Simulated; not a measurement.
Values are calculated unless marked as measured or tabulated.
Dy IV, 63 electrons, occupied as [Xe] 4f9.

Level of theory: scalar-relativistic Kohn-Sham, PBEsol, spin-unpolarised, spherical densities, finite nucleus; Fermi nuclear charge, rms radius 5.2218 fm (a radial shooting solver on a logarithmic mesh with Libxc functionals).

Energy parts (hartree):
| part | energy |
|---|---|
| total | -12150.5648 |
| kinetic | 13105.6210 |
| electron-nucleus | -29663.0588 |
| Hartree | 4664.8206 |
| exchange-correlation | -257.9476 |

Orbitals (lengths in bohr, moments of r in powers of bohr):
orbital,occ.,eigenvalue (hartree),<r>
1s,2,-1972.008,0.02113
2s,2,-329.4150,0.08980
2p,6,-292.4939,0.07947
3s,2,-74.27244,0.2347
3p,6,-62.93522,0.2335
3d,10,-48.33692,0.2122
4s,2,-15.64924,0.5296
4p,6,-11.91124,0.5610
4d,10,-6.81756,0.6079
4f,9,-1.27657,0.8055
5s,2,-2.87922,1.274
5p,6,-1.97237,1.477

The highest occupied level is 4f at -34.737 eV. For comparison, the ionisation energy in NIST's Atomic Spectra Database is 41.2 eV (semi-empirical). In exact Kohn-Sham theory the highest level is minus the ionisation energy, but local and semilocal functionals leave it too shallow, through self-interaction and a potential that decays too fast; potentials with the right tail come closer. Summed over all electrons, <r^2> = 34.18 bohr^2, which gives a Langevin (diamagnetic) susceptibility term of -27.1 x 10^-6 cm^3/mol. The electron density at the nucleus is 7.766e+05 e/bohr^3 (large components only). The density falls to 0.001 e/bohr^3 at r = 3.18 bohr.

Beside tabulated values, note that spin-unpolarised runs miss the spin-polarisation part of the exchange energy of open shells.

The run behind this took 0.12 s (wall time) on one thread (processor not recorded).
